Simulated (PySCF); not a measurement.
An unknown is described by computed data only.

Formula: C2H6Cl3InTe.

| Quantity | Value |
| --- | --- |
| Dipole | 7.48 D [wB97X-D/def2-SVPD] |
| Rotational structure | rotational constants A, B, C: 0.743, 0.401, 0.387 GHz [PBE0-D3(BJ)/def2-SVP] |
| 13C NMR | chemical shifts (computed TMS as zero) by class: 9.4 (2 C) ppm [GIAO PBE0/pcSseg-1 (def2-TZVP on In, def2-TZVP on Te)] |
| NMR, other nuclei | isotropic shieldings of nuclei other than C and H, by class: 950 (3 Cl) ppm [GIAO PBE0/pcSseg-1 (def2-TZVP on In, def2-TZVP on Te)] |
| UV, first state | lowest singlet excitation: 5.03 eV (247 nm, f = 0.001) [TDDFT wB97X-D/def2-SVPD] |
| Valence photoelectron | vertical ionisation energy: 9.76 eV [ΔSCF wB97X-D/def2-SVPD] |
| Polarisability | 143.5 au [wB97X-D/def2-SVPD] |

Gas-phase values; electronic properties from PySCF, density fitting. Levels stand in brackets. Geometry: PBE0-D3(BJ)/def2-SVP; no solvent, vibrations or thermal averaging. Atoms past krypton carry effective core potentials; spin–orbit coupling is left out. Each NMR value is the plain mean over a class of atoms that symmetry, rotation or inversion makes alike.

Question: What is the compound? Reason from the data.

Answer: 2 carbons fall into 1 class: carbon bonded to Te and 3 H (9.4 ppm, 2 C). The other shieldings belong to: 950 ppm, chlorine bonded to In. The optimised geometry has point group C1 and is an asymmetric top. Structure: `C[Te](C)->[In]([Cl])([Cl])[Cl]` (In(TeMe2)Cl3). The assignments are read from this structure; whether some other isomer fits the data as well wasn't checked. NMR values of atoms bound to Te lack the spin–orbit term that these neighbours bring.

Time and hardware: 3 timed runs behind this (inputs of 13 atoms) needed 75 s to 9 min of wall time each, on one thread of Arm Neoverse V1. Of these: PBE0-D3(BJ)/def2-SVP geometry optimisation, 4.2 min; TDDFT wB97X-D/def2-SVPD, 9 min. The times give a sense of scale, and aren't a controlled comparison. The hosts were shared with other jobs.
